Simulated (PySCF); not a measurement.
A PySCF script (with the pyscf-properties extension) for the NMR shieldings of `InChI=1S/C6H13AsSi/c1-4-8-6(2)5-7-3/h1,6-7H,5,8H2,2-3H3/t6-/m0/s1`, on a GFN2-xTB geometry:

```python
import basis_set_exchange as bse
import numpy as np
from pyscf import gto, dft
from pyscf.prop import nmr

atoms = """
C    -2.234148    2.713497   -0.282948
C    -2.136819    1.536450   -0.508343
Si   -1.930316   -0.275600   -0.831638
C    -0.833002   -0.988226    0.563377
C    -0.438683   -2.429343    0.254509
C     0.409458   -0.140107    0.820271
As    1.629903    0.063877   -0.732838
C     2.989071    1.107017    0.238944
H    -2.328353    3.744371   -0.091245
H    -1.285397   -0.466202   -2.141635
H    -3.253251   -0.915872   -0.779717
H    -1.420301   -0.996793    1.492422
H    -1.318291   -3.054189    0.109438
H     0.166556   -2.466100   -0.654767
H     0.150387   -2.851605    1.069878
H     1.000095   -0.600219    1.624461
H     0.116242    0.856804    1.165245
H     0.931115    1.279727   -1.286759
H     3.661543    1.604279   -0.459087
H     2.529250    1.857795    0.880067
H     3.586019    0.437381    0.859298
"""
names = dict.fromkeys(["C", "Si", "As", "H"], "pcSseg-1")
basis = {el: gto.basis.parse(bse.get_basis(n, elements=[el], fmt="nwchem")) for el, n in names.items()}
mol = gto.M(atom=atoms, basis=basis, charge=0, verbose=0)
mf = dft.RKS(mol, xc="PBE0")
mf.grids.level = 2
mf.grids.alignment = dft.numint.BLKSIZE   # the property module wants whole blocks of grid points
mf.conv_tol = 1e-9
mf.kernel()

calc = nmr.RKS(mf)   # GIAO
C = mf.mo_coeff
Co = C[:, mf.mo_occ > 0]
resp = mf.gen_response(singlet=True, hermi=2)
def vind(x):   # induced exchange potential for any number of trial vectors
    d = np.einsum("pi,xij,qj->xpq", C, 2 * x.reshape(-1, C.shape[1], Co.shape[1]), Co, optimize=True)
    return np.einsum("xpq,pi,qj->xij", resp(d - d.transpose(0, 2, 1)), C, Co, optimize=True).ravel()
mo1, _ = nmr.rhf.solve_mo1(calc, with_cphf=vind)
sigma = calc.kernel(mo1)
for i, s in enumerate(sigma):   # ppm
    w = np.linalg.eigvalsh((s + s.T) / 2)
    print("%2d %-2s iso %8.1f  s11 %8.1f  s22 %8.1f  s33 %8.1f" % (i, mol.atom_pure_symbol(i), w.mean(), *w))
```

**Question.** What are the results?

**Answer.** 
```
 0 C  iso     82.8  s11     -2.7  s22     -0.2  s33    251.4
 1 C  iso     99.8  s11      2.7  s22      7.7  s33    289.1
 2 Si iso    410.8  s11    380.7  s22    399.4  s33    452.3
 3 C  iso    165.5  s11    159.0  s22    163.4  s33    174.2
 4 C  iso    167.7  s11    154.3  s22    163.3  s33    185.4
 5 C  iso    152.6  s11    129.2  s22    150.0  s33    178.6
 6 As iso   1601.7  s11   1504.8  s22   1609.0  s33   1691.3
 7 C  iso    181.0  s11    168.8  s22    182.5  s33    191.8
 8 H  iso     29.8  s11     24.2  s22     24.9  s33     40.2
 9 H  iso     27.4  s11     24.5  s22     26.7  s33     31.0
10 H  iso     27.4  s11     23.2  s22     25.8  s33     33.3
11 H  iso     30.0  s11     25.6  s22     27.4  s33     37.0
12 H  iso     30.6  s11     25.4  s22     28.4  s33     38.1
13 H  iso     29.9  s11     24.8  s22     31.0  s33     34.1
14 H  iso     30.5  s11     26.2  s22     27.7  s33     37.7
15 H  iso     30.3  s11     24.0  s22     30.6  s33     36.2
16 H  iso     28.7  s11     24.5  s22     27.8  s33     33.7
17 H  iso     28.0  s11     20.1  s22     25.8  s33     38.2
18 H  iso     30.7  s11     25.0  s22     27.0  s33     40.1
19 H  iso     30.4  s11     24.3  s22     28.9  s33     38.0
20 H  iso     31.0  s11     25.7  s22     28.0  s33     39.2
```

These numbers come from an equivalent density-fitted implementation of the same equations, which agrees with the script to about 0.01 ppm for H and up to a few tenths of a ppm for heavy atoms, so last digits may differ.

Relativistic effects, spin–orbit coupling among them, are left out; they matter for As and for the light atoms bonded to it.

Size and cost of the density-fitted run: 232 basis functions, 2.2 min wall time on 1 thread of an Intel Xeon, shared host; peak memory 0.99 GiB.
